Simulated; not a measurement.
Ionisation ladder of mercury, from Hg44+ to Hg65+. Each ion is in the ground configuration listed by NIST, and IE = E(next ion) - E(this ion). All-electron calculation, non-relativistic Kohn-Sham, TPSS, spin-polarised, spherical densities, point nucleus; open shells are filled with parallel spins first (spin-orbit coupling, left out, can overturn this in heavy ions); meta-GGA in the generalised Kohn-Sham scheme; relativity is left out, which matters for an element this heavy. Program: a radial shooting solver on a logarithmic mesh with Libxc functionals.

species      configuration  E (hartree)  IE, Delta-SCF (eV)  -e(HOMO) (eV)     HOMO  <r> HOMO (bohr)  IE, NIST (eV)       kind  error (eV)
Hg44+                 [Kr]  -17122.4800              2324.7         2296.1       4p            0.385           2354     theory       -29.3
Hg45+    [Ar] 3d10 4s2 4p5  -17037.0487              2381.6         2353.2  4p down            0.383           2412     theory       -30.4
Hg46+    [Ar] 3d10 4s2 4p4  -16949.5276              2437.4         2409.8  4p down            0.381           2478     theory       -40.6
Hg47+    [Ar] 3d10 4s2 4p3  -16859.9545              2512.4         2483.2    4p up            0.379           2539     theory       -26.6
Hg48+    [Ar] 3d10 4s2 4p2  -16767.6247              2570.5         2541.6    4p up            0.377           2745     theory      -174.5
Hg49+    [Ar] 3d10 4s2 4p1  -16673.1596              2627.5         2599.3    4p up            0.375           2815     theory      -187.5
Hg50+        [Ar] 3d10 4s2  -16576.5992              2777.2         2750.3       4s            0.378           2981     theory      -203.8
Hg51+        [Ar] 3d10 4s1  -16474.5402              2840.7         2813.6    4s up            0.377           3050  semi-emp.      -209.2
Hg52+            [Ar] 3d10  -16370.1462              5077.4         5008.7       3d            0.162           5055     theory       +22.4
Hg53+             [Ar] 3d9  -16183.5547              5215.6         5146.3  3d down            0.161           5191     theory       +24.6
Hg54+             [Ar] 3d8  -15991.8867              5354.6         5284.9  3d down            0.160           5335     theory       +19.6
Hg55+             [Ar] 3d7  -15795.1100              5494.3         5424.3  3d down            0.159           5490     theory        +4.3
Hg56+             [Ar] 3d6  -15593.1975              5634.6         5564.4  3d down            0.158           5636     theory        -1.4
Hg57+             [Ar] 3d5  -15386.1312              5818.7         5746.1    3d up            0.156           5780     theory       +38.7
Hg58+             [Ar] 3d4  -15172.2993              5964.4         5891.4    3d up            0.155           6041     theory       -76.6
Hg59+             [Ar] 3d3  -14953.1106              6111.0         6037.6    3d up            0.154           6192     theory       -81.0
Hg60+             [Ar] 3d2  -14728.5349              6258.3         6184.6    3d up            0.153           6356     theory       -97.7
Hg61+             [Ar] 3d1  -14498.5471              6406.0         6332.1    3d up            0.152           6508     theory      -102.0
Hg62+                 [Ar]  -14263.1313              6813.0         6750.1       3p            0.176           6933     theory      -120.0
Hg63+         [Ne] 3s2 3p5  -14012.7564              6938.0         6875.8  3p down            0.175           7066     theory      -128.0
Hg64+         [Ne] 3s2 3p4  -13757.7890              7060.4         6999.9  3p down            0.175           7211     theory      -150.6
Hg65+         [Ne] 3s2 3p3  -13498.3229              7226.6         7162.4    3p up            0.174           7350     theory      -123.4

Reference values: NIST Atomic Spectra Database (exp. = measured, semi-emp. = semi-empirical, theory = theoretical value adopted there). The ionisation energy per charge of the ion left behind rises most, in proportion, at Hg52+ ([Ar] 3d10), from 54.629 to 95.800 eV. Relativity is left out here, which matters for elements this heavy. Open shells are spherical and high-spin; term and fine-structure splittings are not resolved.

Timing: 23 timed runs behind this needed 0.08 to 0.15 s of wall time each (median 0.11 s), on one thread (processor not recorded).
